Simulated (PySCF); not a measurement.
C6H6O, SMILES O1C(C#C)=C(C1)C. Heavy atoms are numbered as in [CH:1]#[C:2][C:3]1=[C:4]([CH3:5])[CH2:6][O:7]1. Hydrogens are named by the atom that carries them.

The structure is a stationary point at r2SCAN-D4/def2-SVP. This is a generated structure with no PubChem entry under its InChIKey; it may be hypothetical.

The numbers are results of PySCF with B3LYP/pcSseg-1, not measurements.

GIAO shieldings, no solvent; atoms alike by connectivity are averaged. δ = σ(ref) − σ: ¹³C against TMS (σ = 181.3 ppm); ¹⁷O against H2O (σ = 333.8 ppm); ¹H against TMS (σ = 31.68 ppm), references at their B3LYP-D3(BJ)/def2-TZVP geometries, non-relativistic.

### Question
Estimate the chemical shifts. (The exact figures need the calculation; the answer reports its results.)

### Answer

| nucleus | atoms | count | δ (ppm) |
|---|---|---|---|
| ¹³C | C3 | 1 | 154.2 |
| ¹³C | C4 | 1 | 139.2 |
| ¹³C | C1 (CH) | 1 | 91.7 |
| ¹³C | C6 (CH2) | 1 | 83.6 |
| ¹³C | C2 | 1 | 77.7 |
| ¹³C | C5 (CH3) | 1 | 14.8 |
| ¹⁷O | O7 | 1 | 164.0 |
| ¹H | H on C6 | 2 | 5.09 |
| ¹H | H on C1 | 1 | 3.58 |
| ¹H | H on C5 | 3 | 2.31 |
